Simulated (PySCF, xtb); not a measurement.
Al2(mu-NH2)2(H)4 (Al2H8N2), SMILES [NH2][AlH2].[NH2][AlH2] (of the two monomers; the molecule is their bridged dimer), neutral, multiplicity 1.

Harmonic wavenumbers (cm⁻¹) from GFN2-xTB run with xtb at its own minimum, in rising order: 47, 76, 175, 264, 300, 311, 333, 416, 444, 455, 509, 518, 521, 558, 585, 691, 695, 756, 768, 787, 1437, 1443, 1752, 1758, 1781, 1794, 3242, 3246, 3317, 3322.

Task: What does PBE0-D3(BJ)/def2-SVP (PySCF) give at its own minimum? (An estimate is asked for; the answer gives what the named calculation found.)

Result: 95, 341, 364, 397, 437, 453, 464, 530, 533, 600, 630, 641, 729, 744, 760, 766, 808, 848, 852, 855, 1547, 1558, 1904, 1907, 1911, 1915, 3540, 3541, 3617, 3617. Paired by order, the mean absolute difference is 153 cm⁻¹ and the zero-point energies are 46.2 and 52.8 kcal/mol.
